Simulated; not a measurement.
Valence configurations of Pa2+ (all share [Rn]). Method: non-relativistic Kohn-Sham, LDA (Slater exchange, Perdew-Wang correlation), spin-polarised, spherical densities, point nucleus; open shells are filled with parallel spins first (spin-orbit coupling, left out, can overturn this in heavy ions); relativity is left out, which matters for an element this heavy; computed with a radial shooting solver on a logarithmic mesh with Libxc functionals. Energies are relative to 5f2 6d1; eigenvalues in eV for spin up.

valence          E (eV)  moment (Bohr magnetons)    e(5f)    e(6d)    e(7p)    e(7s)
5f3              -4.675                        3  -17.536        -        -        -
5f2 6d1           0.000                        3  -21.112  -15.357        -        -
5f2 7s1           2.493                        3  -23.477        -        -  -14.344
5f1.5 6d1.5       3.164                        3  -22.964  -16.053        -        -
5f2 7p1           5.747                        3  -24.251        -  -11.509        -
5f1 6d2           6.919                        3  -24.849  -16.732        -        -
5f1 6d1 7p1      13.609                        3  -28.073  -19.001  -11.939        -
5f1 6d0.5 7p1.5  17.250                        3  -29.662  -20.074  -12.571        -
6d2 7p1          23.944                        3        -  -20.381  -12.308        -
6d1 7p2          32.502                        3        -  -22.578  -13.524        -

NIST lists [Rn] 5f2 6d1 as the ground configuration; this level of theory puts 5f3 lower, by 4.675 eV. The energies are those of spherical high-spin densities, not of single terms. Relativity is left out, which favours d and f over s occupation in heavy atoms.

Timing: 10 timed runs behind this needed 0.19 to 0.21 s of wall time each (median 0.2 s), on one thread (processor not recorded).
